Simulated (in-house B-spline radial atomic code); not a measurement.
**Binding energies in Lr II (Lr+)**

NIST's tabulated ground configuration is [Rn] 5f14 7s2; each binding energy is the energy of the ion with one electron taken from that subshell, relaxed, less that of the parent. Method: Dirac-Hartree-Fock, average of configuration, Fermi nucleus of rms radius 5.94651 fm. Calculated with an all-electron radial atomic-structure program (B-spline basis). Energies include first-order Breit, QED and recoil terms.

```tsv
subshell	X-ray name	binding energy (eV)	-ε (eV)	relaxation (eV)
1s	K	152971	154194.6	119.6
2s	L1	30105.7	30342.4	72.5
2p1/2	L2	29116.5	29363.6	79.3
2p3/2	L3	22371.5	22527.4	70.4
3s	M1	7948.3	8027.3	43.1
3p1/2	M2	7495.2	7576.2	45.1
3d3/2	M4	5192	5249.3	44.4
3d5/2	M5	4893.1	4945.0	42.9
4s	N1	2198.7	2230.6	22.5
4p1/2	N2	1986.3	2018.1	22.8
4p3/2	N3	1539.6	1563.7	20.2
4d3/2	N4	1208.7	1231.7	20.8
4d5/2	N5	1130.8	1152.1	20.0
4f5/2	N6	693.7	715.1	21.3
4f7/2	N7	672.3	692.8	20.9
5s	O1	533.5	546.5	10.6
5p1/2	O2	442.9	455.3	10.3
5p3/2	O3	326.6	335.9	8.6
5d3/2	O4	193.2	201.2	7.7
5d5/2	O5	175.9	183.1	7.1
6s	P1	88.72	91.83	2.66
6p1/2	P2	58.51	61.23	2.39
6p3/2	P3	39.01	40.62	1.56
5f5/2	-	25.84	30.48	4.80
5f7/2	-	23.28	27.57	4.51
7s	-	13.09	13.30	0.18
```

Relaxation = -ε minus the binding energy without Breit, QED and recoil terms.

Emission lines follow as differences of binding energies, with λ = 12398.42 eV·Å / E:

```tsv
line	holes	energy (eV)	wavelength (Å)
K-L3	1s → 2p3/2	130599.1	0.094935
K-L2	1s → 2p1/2	123854.1	0.10011
L3-M5	2p3/2 → 3d5/2	17478.4	0.70936
L2-M4	2p1/2 → 3d3/2	23924.5	0.51823
L3-M1	2p3/2 → 3s	14423.2	0.85962
L2-N4	2p1/2 → 4d3/2	27907.8	0.44426
M5-N7	3d5/2 → 4f7/2	4220.8	2.9375
M4-N6	3d3/2 → 4f5/2	4498.3	2.7562
```

(1) What screening constant σ does Moseley's law, E = (3/4)·13.6057 eV·(Z - σ)², need for K-L3?

Moseley's non-relativistic formula needs a falling, then negative, screening constant for heavy elements, because relativity binds the 1s electron more strongly than the formula allows.

(2) What does it cost to remove both a 1s and a 3d5/2 electron?

(3) What does it cost to remove both a 4d5/2 and a 5p1/2 electron?

Results:

(1) σ = -10.13.

(2) 158020 eV, which is 151.6 eV more than the two single binding energies together.

(3) 1600.3 eV, which is 26.66 eV more than the two single binding energies together.

Time and hardware: 41 timed runs behind this needed 1.8 to 2.6 s of wall time each (median 2 s), on one thread (processor not recorded).
